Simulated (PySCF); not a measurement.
³¹P chemical shifts

Computed data (PySCF 2.14): shieldings: GIAO PBE0/pcSseg-1, geometry: GFN2-xTB. Rapidly exchanging positions averaged, a single conformation, no relativistic terms, isolated molecule.

Shieldings were converted by a linear fit to measured shifts: ³¹P: δ = 270.09 − 0.828σ (rms 18.1 ppm, 64 shifts vs H3PO4, solution or neat liquid). A few per cent of atoms miss by over 2 rms, more outside the fitted compound classes.

Q: Give the ³¹P shifts of `CP1(=O)CCOCC1`, `C=C[C@H]1C[P@](=S)(C=C)C1`, `C=C[P@@](C)(=O)COC`.

A: 
```json
{"compound": "CP1(=O)CCOCC1", "environment": "phosphorus bonded to 3 C, O, in a 6-membered ring", "δ (ppm)": "5.9"}
{"compound": "C=C[C@H]1C[P@](=S)(C=C)C1", "environment": "phosphorus bonded to 3 C, S, in a 4-membered ring", "δ (ppm)": "22.4"}
{"compound": "C=C[P@@](C)(=O)COC", "environment": "phosphorus bonded to 3 C, O", "δ (ppm)": "11.4"}
```

Q: Order these by ³¹P shift, lowest first.
A. [SiH3]C1C=CPC=C1
B. CP(C)(=N)N([SiH3])[SiH3]
C. CC(C)(C)c1cpcs1
D. C#CCP1CCSCC1
E. C=CC1=C[P@]1(=S)CCC

A: A (-94.5 ppm, phosphorus bonded to 2 C, H, in a 6-membered ring), E (-71.3 ppm, phosphorus bonded to 3 C, S, in a 3-membered ring), D (-38.1 ppm, phosphorus bonded to 3 C, in a 6-membered ring), B (17.2 ppm, phosphorus bonded to 2 C, 2 N), C (197.7 ppm, phosphorus bonded to 2 C, in a 5-membered ring).

Cost: 8 timed runs behind this (PBE0/pcSseg-1 NMR shielding; inputs of 16 to 20 atoms) took 28 s to 2.6 min of wall time each (median 83 s), on one thread of Arm Neoverse V2 or Intel Xeon Platinum 8559C (where recorded). Some hosts were shared with other jobs.
